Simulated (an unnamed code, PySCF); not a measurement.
The pair A = NH3 (SMILES N) (first 4 atoms), B = CHF3 (SMILES FC(F)F); geometry from B3LYP-D3(BJ)/def2-TZVP.
(charge 0, multiplicity 1):
```xyz
9

N     -0.07332    -0.09998     0.02945
H      0.71955    -0.60630    -0.34933
H     -0.91135    -0.58100    -0.27843
H     -0.07790     0.81735    -0.40295
F      1.28536     0.47926     3.79075
C      0.06228     0.10192     3.37484
F     -0.82741     0.99873     3.83906
F     -0.21737    -1.08793     3.93821
H      0.02154     0.03819     2.28541
```

Cores are frozen in the correlated methods. CBS: X⁻³ extrapolation of the correlation energy, Hartree–Fock from the larger set. MP2 and its Hartree–Fock in aug-cc-pVTZ are density fitted.

Codes used: unnamed code (Gaussian basis) for Hartree–Fock, density functionals and correlated methods; PySCF for the dispersion terms.

The monomers are drawn apart, rigid, along the line of their centres of mass. Counterpoise-corrected interaction energies (kcal/mol):

```tsv
level	R = 4.702 Å	R = 5.607 Å
PBE/def2-TZVPPD	-2.4423	-1.1603
PBE-D3(BJ)/def2-TZVPPD	-2.6724	-1.2420
wB97M-V/def2-TZVPPD	-2.6256	-1.2769
MP2/CBS(aug-cc-pVDZ, aug-cc-pVTZ) + ΔCCSD(T)/aug-cc-pVDZ	-2.6329	-1.2663
```

Question: R is the distance of the centres of mass. Find the local exponent m of E ∝ R⁻ᵐ between the two points.

Answer: 
m = ln(E₁/E₂)/ln(R₂/R₁): PBE/def2-TZVPPD 4.2; PBE-D3(BJ)/def2-TZVPPD 4.4; wB97M-V/def2-TZVPPD 4.1; MP2/CBS(aug-cc-pVDZ, aug-cc-pVTZ) + ΔCCSD(T)/aug-cc-pVDZ 4.2. For scale, two fixed dipoles give m = 3, dipole and quadrupole 4, quadrupoles 5, and dispersion or dipole-induced dipole 6 at long range; at these distances several terms mix, and what is left of overlap and damping shifts m, so it need not match one of them.

The unnamed code is a quantum-chemistry and plane-wave program.
